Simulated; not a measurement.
The numbers below are computed, except where a source is named.
Pa2+, configuration [Rn] 5f2 6d1 (the NIST ground configuration). Code: a radial shooting solver on a logarithmic mesh with Libxc functionals. Model: non-relativistic Kohn-Sham, r2SCAN, spin-polarised, spherical densities, point nucleus; open shells are filled with parallel spins first (spin-orbit coupling, left out, can overturn this in heavy ions); meta-GGA in the generalised Kohn-Sham scheme; relativity is left out, which matters for an element this heavy.

Normalised radial functions P(r) = r R(r), r in bohr:

r	5d down	6s up
0.001606	0.0000	0.0429
0.00187	0.0001	0.0487
0.002194	0.0001	0.0554
0.002554	0.0002	0.0623
0.002973	0.0003	0.0696
0.003461	0.0004	0.0771
0.00403	0.0006	0.0848
0.004691	0.0009	0.0921
0.005505	0.0015	0.0991
0.006409	0.0023	0.1044
0.007461	0.0035	0.1076
0.008686	0.0053	0.1080
0.01011	0.0080	0.1043
0.01177	0.0119	0.0956
0.01381	0.0182	0.0798
0.01608	0.0268	0.0575
0.01872	0.0390	0.0279
0.02179	0.0562	-0.0087
0.02537	0.0797	-0.0504
0.02978	0.1129	-0.0962
0.03466	0.1539	-0.1359
0.04035	0.2048	-0.1647
0.04698	0.2647	-0.1744
0.05469	0.3305	-0.1575
0.06367	0.3956	-0.1093
0.07471	0.4516	-0.0265
0.08698	0.4774	0.0716
0.1013	0.4588	0.1675
0.1179	0.3796	0.2332
0.1372	0.2310	0.2403
0.1598	0.0186	0.1718
0.1875	-0.2450	0.0249
0.2183	-0.4835	-0.1481
0.2541	-0.6477	-0.2925
0.2958	-0.6781	-0.3439
0.3444	-0.5390	-0.2631
0.4041	-0.2167	-0.0465
0.4704	0.2008	0.2157
0.5477	0.6388	0.4320
0.6376	0.9985	0.5064
0.7422	1.2034	0.3903
0.8641	1.2232	0.1039
1.014	1.0728	-0.2880
1.18	0.8337	-0.6325
1.374	0.5753	-0.8589
1.6	0.3538	-0.9241
1.863	0.1932	-0.8422
2.168	0.0920	-0.6652
2.544	0.0358	-0.4478
2.962	0.0125	-0.2660
3.448	0.0036	-0.1353
4.015	0.0008	-0.0578
4.674	0.0001	-0.0204
5.441	0.0000	-0.0058
6.385	0.0000	-0.0012
7.433	0.0000	-0.0002
8.653	0.0000	0.0000

5d down: eigenvalue -112.31 eV, 2 radial nodes at r = 0.162, 0.439 bohr, <r> = 0.901 bohr, 90 % of the charge inside 1.31 bohr. 6s up: eigenvalue -48.266 eV, 5 radial nodes at r = 0.0211, 0.0780, 0.192, 0.415, 0.903 bohr, <r> = 1.72 bohr, 90 % of the charge inside 2.45 bohr.

Cost: the run behind this took 0.17 s on one thread (processor not recorded).
